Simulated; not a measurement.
# A barrier at the coupled-cluster level

Start structure (C3H8BCl, closed shell), relaxed at PBE0-D4/def2-TZVP:

B1  (-0.381, 0.654, -0.166)
C2  (0.442, -0.639, 0.125)
C3  (-0.114, -1.676, 1.088)
C4  (0.102, 1.772, -1.140)
H5  (-0.629, 1.915, -1.943)
Cl6  (-1.944, 0.894, 0.630)
H7  (1.435, -0.295, 0.453)
H8  (0.649, -1.090, -0.857)
H9  (-1.078, -2.058, 0.744)
H10  (-0.277, -1.248, 2.079)
H11  (0.563, -2.526, 1.197)
H12  (1.075, 1.564, -1.590)
H13  (0.157, 2.734, -0.619)
(Å)

The step: C₃H₈BCl ([CH3][CH2][B]([CH3])[Cl]) → CH₂BCl ([CH2][B][Cl]) + C₂H₆ (CC); bonds formed: C2–H5; bonds broken: B1–C2, C4–H5. Basis: def2-TZVPP and def2-QZVPP; cores frozen in the correlated methods. Extrapolation: Hartree–Fock as exp(−7.88 √X), correlation as X^−2.97. Energies below are by CCSD(T) at an estimated basis limit (MP2 extrapolated from triple and quadruple zeta, plus CCSD(T) − MP2 in triple zeta).

Question: What are the electronic barrier and the energy of the step, from the start structure to the end structure? (To be estimated.)

Answer: By the calculation: Barrier 70.51 kcal/mol; step energy 53.30 kcal/mol (uphill); reverse barrier, their difference, 17.21 kcal/mol. Barrier and step energy count from the start structure, the reverse barrier from the end structure.

The saddle point: One imaginary mode of 971i cm⁻¹.
| pair | start (Å) | saddle (Å) | end (Å) |
| --- | --- | --- | --- |
| C2–H5 | 3.46 | 1.40 | 1.09 |
| B1–C2 | 1.56 | 1.76 | 3.44 |
| C4–H5 | 1.10 | 1.81 | 3.26 |

Zero-point energy (harmonic, PBE0-D4): ZPE is 67.08 kcal/mol at the start and 64.98 kcal/mol at the saddle, so the barrier goes from 70.51 to 68.42 kcal/mol.

No T1 diagnostic of these runs exceeds 0.011. The restricted Hartree–Fock reference is unstable towards an unrestricted one at one or more of these structures.

Labels in which every atom is bracketed show which atoms are joined, not bond orders.

For scale, one of the runs: CCSD(T)/def2-TZVPP, 278 basis functions, launched by `dft run in.yaml --threads 8 --pin off --events-out ev --progress --plain --max-ram 19148MiB`. The run took 36 s on 8 CPU threads of an AMD EPYC 9R45 (shared host), with 7.9 GiB of host memory at its peak.
